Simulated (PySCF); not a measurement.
Spectrum to structure. Computed with PySCF 2.14.0, density-fitted response routines, TDDFT CAM-B3LYP/def2-SVPD, vertical, gas phase, core orbitals frozen in the response. Geometries: GFN2-xTB, one conformer each.

| state | E (eV) | f |
| --- | --- | --- |
| S1 | 6.18 | 0.129 |
| S2 | 6.38 | 0.0006 |
| S3 | 6.44 | 0.0004 |
| S4 | 6.61 | 0.0061 |
| S5 | 6.79 | 0.047 |
| S6 | 6.97 | 0.0036 |
| S7 | 7.10 | 0.0013 |
| S8 | 7.37 | 0.0015 |

Problem. Which structure fits? All have the formula C4H7ClN2Si.
A. `C(C[Si@@H](Cl)C/C=N\[H])#N`
B. `Cl[Si@@H](CC#N)CN=C`
C. `Cc1c(Cl)cnn1[SiH3]`

Solution. C. Its S1, at 6.18 eV, is the highest among the candidates; the nearest of the others has S1 at 5.11 eV. S1 is HOMO→LUMO+2 (88%). Löwdin shares by element: HOMO carbon 43% or more, chlorine 23%, nitrogen 15% or more (atoms not listed hold the other 19%); LUMO silicon 35%, hydrogen 20% or more, carbon 10% or more (atoms not listed hold the other 36%). At the same level the other candidates give, for their lowest levels:
- `C=NC[Si@@H](Cl)CC#N`: 4.98 eV (f 0.002); 7.11 eV (f 0.246); 7.41 eV (f 0.031); 7.58 eV (f 0.011); 7.67 eV (f 0.001); T1 4.19 eV; HOMO -9.21, LUMO 0.27 eV
- `[H]/N=C\C[Si@H](Cl)CC#N`: 5.11 eV (f 0.001); 7.32 eV (f 0.002); 7.42 eV (f 0.104); 7.51 eV (f 0.042); 7.61 eV (f 0.008); T1 4.34 eV; HOMO -9.10, LUMO 0.37 eV
Triplets come from the Tamm–Dancoff approximation.

Timing: 3 timed runs behind this (TDDFT CAM-B3LYP/def2-SVPD; inputs of 15 atoms) took 1.7 to 2 min of wall time each, on one thread of Arm Neoverse N1 or Intel Xeon at 2.5 GHz. The hosts were shared with other jobs.
